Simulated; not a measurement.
Geometry optimisation, DFT PBE, scalar-relativistic, plane waves, PAW.

Input:

```yaml
crystal:
  lattice:
    - [7.573114, 0.0, 0.0]
    - [3.786557, 6.558509, 0.0]
    - [0.0, 0.0, 16.036426]
  atoms:
    - { symbol: H, position: [0.1111111, 0.11111111, 0.06235803] }
    - { symbol: H, position: [0.44444442, 0.11111111, 0.06235803] }
    - { symbol: H, position: [0.77777774, 0.11111111, 0.06235803] }
    - { symbol: H, position: [0.1111111, 0.44444443, 0.06235803] }
    - { symbol: H, position: [0.44444442, 0.44444443, 0.06235803] }
    - { symbol: H, position: [0.77777774, 0.44444443, 0.06235803] }
    - { symbol: H, position: [0.1111111, 0.77777775, 0.06235803] }
    - { symbol: H, position: [0.44444442, 0.77777775, 0.06235803] }
    - { symbol: H, position: [0.77777773, 0.77777775, 0.06235803] }
    - { symbol: C, position: [0.1111111, 0.11111111, 0.13095187] }
    - { symbol: C, position: [0.44444442, 0.11111111, 0.13095187] }
    - { symbol: C, position: [0.77777774, 0.11111111, 0.13095187] }
    - { symbol: C, position: [0.1111111, 0.44444443, 0.13095187] }
    - { symbol: C, position: [0.44444442, 0.44444443, 0.13095187] }
    - { symbol: C, position: [0.77777774, 0.44444443, 0.13095187] }
    - { symbol: C, position: [0.1111111, 0.77777775, 0.13095187] }
    - { symbol: C, position: [0.44444442, 0.77777775, 0.13095187] }
    - { symbol: C, position: [0.77777773, 0.77777775, 0.13095187] }
    - { symbol: C, position: [-0.11111111, 0.22222221, 0.16308404] }
    - { symbol: C, position: [0.22222221, 0.22222221, 0.16308404] }
    - { symbol: C, position: [0.55555553, 0.22222221, 0.16308404] }
    - { symbol: C, position: [-0.11111111, 0.55555554, 0.16308404] }
    - { symbol: C, position: [0.22222221, 0.55555554, 0.16308404] }
    - { symbol: C, position: [0.55555552, 0.55555554, 0.16308404] }
    - { symbol: C, position: [-0.11111111, 0.88888886, 0.16308404] }
    - { symbol: C, position: [0.2222222, 0.88888886, 0.16308404] }
    - { symbol: C, position: [0.55555552, 0.88888886, 0.16308404] }
    - { symbol: C, position: [-0.11111111, 0.22222221, 0.25948054] }
    - { symbol: C, position: [0.22222221, 0.22222221, 0.25948054] }
    - { symbol: C, position: [0.55555553, 0.22222221, 0.25948054] }
    - { symbol: C, position: [-0.11111111, 0.55555554, 0.25948054] }
    - { symbol: C, position: [0.22222221, 0.55555554, 0.25948054] }
    - { symbol: C, position: [0.55555552, 0.55555554, 0.25948054] }
    - { symbol: C, position: [-0.11111111, 0.88888886, 0.25948054] }
    - { symbol: C, position: [0.2222222, 0.88888886, 0.25948054] }
    - { symbol: C, position: [0.55555552, 0.88888886, 0.25948054] }
    - { symbol: C, position: [0.0, 0.0, 0.29161271] }
    - { symbol: C, position: [0.33333332, 0.0, 0.29161271] }
    - { symbol: C, position: [0.66666663, 0.0, 0.29161271] }
    - { symbol: C, position: [0.0, 0.33333332, 0.29161271] }
    - { symbol: C, position: [0.33333331, 0.33333332, 0.29161271] }
    - { symbol: C, position: [0.66666663, 0.33333332, 0.29161271] }
    - { symbol: C, position: [-1.0e-08, 0.66666664, 0.29161271] }
    - { symbol: C, position: [0.33333331, 0.66666664, 0.29161271] }
    - { symbol: C, position: [0.66666663, 0.66666664, 0.29161271] }
    - { symbol: F, position: [0.33333332, 0.0, 0.37641963] }
    - { symbol: F, position: [0.66666663, 0.0, 0.37641963] }
    - { symbol: F, position: [0.0, 0.33333332, 0.37641963] }
    - { symbol: F, position: [0.33333331, 0.33333332, 0.37641963] }
    - { symbol: F, position: [0.66666663, 0.33333332, 0.37641963] }
    - { symbol: F, position: [-1.0e-08, 0.66666664, 0.37641963] }
    - { symbol: F, position: [0.33333331, 0.66666664, 0.37641963] }
    - { symbol: F, position: [0.66666663, 0.66666664, 0.37641963] }
    - { symbol: Ru, position: [0.44444442, 0.11111111, 0.4693331], spin: 1.0 }
magnetization:
  spin_polarized: true
basis:
  ecutwfc: 420.0
kpoints:
  mp_grid: { grid: [2, 2, 1] }
hamiltonian:
  xc: pbe
  pseudopotentials: { kind: paw, paw: { folder: soft_1 } }
scf:
  occupations: { method: fermi_dirac, width: 0.05 }
  lower_state_search: "off"
relax:
  f_tol: 0.03
  max_steps: 60
  adjacent_minimum: "off"
  constraints:
    - { sites: [0, 1, 2, 3, 4, 5, 6, 7, 8, 9, 10, 11, 12, 13, 14, 15, 16, 17, 18, 19, 20, 21, 22, 23, 24, 25, 26] }
```

Run as:

```bash
$ dft run input.yaml --threads 4 --pin off --max-ram 10240MiB --backend cpu --events-out ev --progress --plain --runs-dir out
```

Problem. Where does it end, and by what steps?

Solution. It converged. Limits of this set-up: coarse k mesh, thin slab, slab without dipole correction, a typed lattice constant that wasn't relaxed here. After 13 steps the energy has fallen by 1.336 eV; Ru54 moved furthest, 1.36 Å. Parted: F46–Ru54 (2.08 → 3.20 Å), F47–Ru54 (2.08 → 3.20 Å), F49–Ru54 (2.08 → 3.19 Å).

```tsv
step	energy less start (eV)	largest force component (eV/Å)	accepted
0	0.0000	4.252	yes
1	-0.8712	1.799	yes
2	-1.1787	0.619	yes
3	-1.2381	0.298	yes
4	-1.2697	0.212	yes
5	-1.2633	0.688	no
6	-1.2809	0.109	yes
7	-1.2912	0.120	yes
8	-1.3073	0.115	yes
9	-1.3229	0.050	yes
10	-1.3350	0.123	yes
11	-1.3355	0.110	yes
12	-1.3362	0.030	yes
13	-1.3363	0.008	yes
```

```xyz
54
Lattice="7.5731 0.0000 0.0000 3.7866 6.5585 0.0000 0.0000 0.0000 16.0364" Properties=species:S:1:pos:R:3
H 1.262 0.729 1.000
H 3.787 0.729 1.000
H 6.311 0.729 1.000
H 2.524 2.915 1.000
H 5.049 2.915 1.000
H 7.573 2.915 1.000
H 3.787 5.101 1.000
H 6.311 5.101 1.000
H 8.835 5.101 1.000
C 1.262 0.729 2.100
C 3.787 0.729 2.100
C 6.311 0.729 2.100
C 2.524 2.915 2.100
C 5.049 2.915 2.100
C 7.573 2.915 2.100
C 3.787 5.101 2.100
C 6.311 5.101 2.100
C 8.835 5.101 2.100
C 0.000 1.457 2.615
C 2.524 1.457 2.615
C 5.049 1.457 2.615
C 1.262 3.644 2.615
C 3.787 3.644 2.615
C 6.311 3.644 2.615
C 2.524 5.830 2.615
C 5.049 5.830 2.615
C 7.573 5.830 2.615
C 0.000 1.444 4.174
C 2.523 1.457 4.170
C 5.050 1.457 4.170
C 1.263 3.643 4.176
C 3.787 3.645 4.169
C 6.310 3.643 4.176
C 2.537 5.837 4.174
C 5.037 5.837 4.174
C 7.573 5.831 4.177
C 0.000 0.000 4.569
C 2.516 0.000 4.670
C 5.057 0.000 4.670
C 1.258 2.179 4.673
C 3.787 2.186 4.667
C 6.315 2.179 4.673
C 2.529 4.379 4.673
C 5.045 4.379 4.673
C 7.573 4.372 4.675
F 2.485 0.000 6.055
F 5.088 0.000 6.055
F 1.245 2.154 6.053
F 3.787 2.189 6.051
F 6.328 2.154 6.053
F 2.544 4.403 6.052
F 5.029 4.403 6.052
F 7.573 4.372 6.055
Ru 3.787 0.717 8.883
```

Whether the end is a true minimum wasn't checked by a vibrational analysis.

Time of the run: 11 min on 4 threads of Arm Neoverse V2, on a shared host, peak memory 3.4 GiB.
